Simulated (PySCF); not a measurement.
An unknown is described by computed data only.

Formula: C4H9ClF2Si.

* Triplet: lowest triplet excitation (Tamm–Dancoff): 6.93 eV [TDA PBE0/def2-SVPD]
* 13C NMR: chemical shifts (computed TMS as zero) by class: 143.1 (1 C), 50.4 (1 C), 25.7 (1 C), 10.8 (1 C) ppm [GIAO PBE0/pcSseg-1]
* NMR, other nuclei: isotropic shieldings of nuclei other than C and H, by class: 234 (2 F), 419 (1 Si), 617 (1 Cl) ppm [GIAO PBE0/pcSseg-1]
* Dipole: 2.29 D [PBE0/def2-SVPD]
* Rotational structure: rotational constants A, B, C: 2.794, 0.543, 0.509 GHz [GFN2-xTB]
* UV, strongest line: among the 8 lowest singlet transitions: S8 at 8.77 eV (141 nm, f = 0.141) [TDDFT PBE0/def2-SVPD]
* 1H NMR: chemical shifts (computed TMS as zero) by class: 3.90 (3 H), 2.17 (2 H), 1.70 (2 H), 0.64 (2 H) ppm [GIAO PBE0/pcSseg-1]
* UV, first state: lowest singlet excitation: 7.74 eV (160 nm, f = 0.006) [TDDFT PBE0/def2-SVPD]

The electronic properties come from PySCF, for the isolated species, density fitting. Levels stand in brackets. One conformer (not necessarily the lowest) at the GFN2-xTB geometry, without solvent, vibrations or thermal averaging. NMR values are class means; diastereotopic atoms form classes of their own.

Question: Propose a structure and show how it fits.

Answer: Numbering: `[F:1][C:2]([F:3])([Cl:4])[CH2:5][CH2:6][CH2:7][SiH3:8]`. Its formula, C4H9ClF2Si, gives 0 degrees of unsaturation, so no ring and no π bond. 4 carbons fall into 4 classes; from least to most shielded: CF2 carbon [C2] (143.1 ppm), chain CH2 carbon [C5] (50.4 ppm), chain CH2 carbon [C6] (25.7 ppm), sp3 carbon bound to silicon [C7] (10.8 ppm). Hydrogen classes from least to most shielded: 3 H on an SiH3 silicon, Si8 (3.90 ppm), 2 H on a chain CH2 carbon, C5 (2.17 ppm), 2 H on a chain CH2 carbon, C6 (1.70 ppm), 2 H on an sp3 carbon bound to silicon, C7 (0.64 ppm). The other shieldings belong to: 234 ppm, fluorine of a CF2 group [F1/F3]; 419 ppm, SiH3 silicon [Si8]; 617 ppm, chlorine on a fluorinated carbon [Cl4]. The optimised geometry has point group C1 and is an asymmetric top. Structure: `FC(F)(Cl)CCC[SiH3]`. Computed isomers that give other values at the same levels: `C[Si](C)(C)C(F)(F)Cl` (rotational constant A: 1.680 GHz; this holds for the one conformer computed). The assignments are read from this structure; whether some other isomer fits the data as well wasn't checked.

The values belong to the conformer `[F:1][C:2]([F:3])([Cl:4])[CH2:5][CH2:6][CH2:7][SiH3:8]`: F1–C2–C5–C6 -177°, C2–C5–C6–C7 177°, C5–C6–C7–Si8 180°.

Cost: 3 timed runs behind this (inputs of 17 atoms) took 37 s to 2.1 min of wall time each, on one thread of Arm Neoverse N1 or Arm Neoverse V1 (where recorded). For example: PBE0/pcSseg-1 NMR shielding, 37 s; TDDFT PBE0/def2-SVPD, 2.1 min. This isn't a like-for-like benchmark. Some hosts were shared with other jobs, which can slow a run.
